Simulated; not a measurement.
Reaction (formal exchange of groups at the Si–S bond): `S[SiH2][SnH3]` + `C=S` → `S=C[SiH2][SnH3]` + H₂S

Program: an electronic-structure code. Geometries: PBE0-D4/def2-TZVP. ΔE: electronic, gas phase. CCSD(T)/CBS adds triple-zeta CCSD(T) − MP2 to the extrapolated MP2 energy (def2 sets, frozen cores). This one scheme is used for every species. Functionals use def2-TZVPP. B3LYP here is the variant with VWN-RPA as its local correlation; programs differ in this. Elements past krypton have def2 core potentials. For Sn outer-core shells are correlated without core-valence functions, which leaves a few kJ/mol of doubt a bond. Each species was taken in one conformer, which may not be the lowest.

(1) Is it downhill or uphill in electronic energy at CCSD(T)/CBS, and by how much? (An estimate is asked.)

(2) What do these levels give: PBE0-D4, B3LYP-D4, ωB97X-V, CCSD(T)/def2-TZVPP, SCS-MP2/def2-QZVPP, MP2/CBS(def2)? (Estimate.)

Largest T1 diagnostic among the species: 0.016.

## Answers

(1) Computed: Uphill: ΔE = +52.8 kJ/mol.

(2) The calculation gave: PBE0-D4 53.4, B3LYP-D4 49.8, ωB97X-V 54.8, CCSD(T)/def2-TZVPP 51.3, SCS-MP2/def2-QZVPP 53.0, MP2/CBS(def2) 53.4 kJ/mol.

In def2-TZVPP, CCSD(T) changes the Hartree–Fock value by −9.3 kJ/mol (the triples alone add −1.4 kJ/mol) and MP2 changes it by −8.7 kJ/mol. From PBE to PBE0 (25 % exact exchange), in def2-TZVPP and without D4, ΔE moves by +3.7 kJ/mol.

Wall-clock times of runs on species here (3 to 10 atoms): PBE0-D4/def2-TZVPP single point (4 runs), 0.25 to 4.3 s each; wB97X-V/def2-TZVPP single point (4 runs), 0.45 to 13 s each; MP2/def2-QZVPP single point (2 runs), 24 to 27 s each; CCSD(T)/def2-TZVPP single point (4 runs), 0.3 s to 3.5 min each. They ran on 2 to 4 threads of Arm Neoverse V1 (where recorded). Some hosts were shared with other jobs. The program was a development build.
